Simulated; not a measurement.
```yaml
crystal:
  periodic: [false, false, false]
  atoms:
    - {symbol: C, position_ang: [-1.890089, 0.710881, 0.771289]}
    - {symbol: C, position_ang: [-0.438040, 0.534210, 0.072359]}
    - {symbol: C, position_ang: [0.260180, -0.533442, 0.089793]}
    - {symbol: Ge, position_ang: [1.933501, -0.710205, -0.709914]}
    - {symbol: H, position_ang: [-2.551579, 1.074645, -0.069977]}
    - {symbol: H, position_ang: [-1.707643, 1.763387, 1.466274]}
    - {symbol: H, position_ang: [-2.114273, -0.104123, 1.354439]}
    - {symbol: H, position_ang: [-0.151121, 1.359223, -0.462329]}
    - {symbol: H, position_ang: [-0.128457, -1.444613, 0.593043]}
    - {symbol: H, position_ang: [3.145429, -1.077815, 0.113840]}
    - {symbol: H, position_ang: [2.309533, 0.593712, -1.514619]}
    - {symbol: H, position_ang: [1.895761, -1.979957, -1.705493]}
basis:
  gaussian: {orbitals: cc-pVTZ}
hamiltonian: {xc: {name: wB97M-V}, dispersion: d2}
```

```sh
$ dft run in.yaml --threads 4 --pin off --events-out ev --progress --plain --max-ram 10444MiB
```

(1) How does the program answer? (An estimate is asked.)

Results:

(1) The program gave: The input was rejected before any iteration.
```
Error: YAML parse error: error: line 18 column 48: hamiltonian.dispersion: `d2` is not `none`, `rvv10`, `d3bj`, `d3bjatm`, `d4` or a map `{method: …, s8: …, a1: …, a2_bohr: …}` (numbers without units, a2 in bohr) or `{method: …, functional: …}`
16 | basis:
17 |   gaussian: {orbitals: cc-pVTZ}
18 | hamiltonian: {xc: {name: wB97M-V}, dispersion: d2}
```
